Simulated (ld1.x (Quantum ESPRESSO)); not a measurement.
**As: ultrasoft pseudisation with LDA (PZ), scalar-relativistic reference atom.**

ld1.x (Quantum ESPRESSO) 7.5 input, shortened:

```
&input
   title='As', zed=33., rel=1, dft='PZ', iswitch=3,
   config='[Ar] 3d10 4s1.75 4p3.25'
 /
 &inputp
   pseudotype=3, tm=.true., lloc=-1, rcloc=1.05,
   nlcc=.false.,
   which_augfun='PSQ', rmatch_augfun_nc=.true.
 /
4
4S  1  0   1.75   0.00  1.25  1.40  0.0
4S  1  0   0.00   3.55  1.25  1.40  0.0
4P  2  1   3.25   0.00  1.25  1.45  0.0
4P  2  1   0.00   0.55  1.25  1.45  0.0
 &test
   configts(1)='4s1.75 4p3.25'
 /
```

(1) Does the generator finish with these settings?

## Answers

(1) No. ld1.x (Quantum ESPRESSO) 7.5 stopped with "chargeps: negative rho": the spherical valence density built from the smooth waves and the augmentation charge turned negative at some radius.

Timing: the calculation behind this lasted 0.12 s of wall time on one thread (processor not recorded).
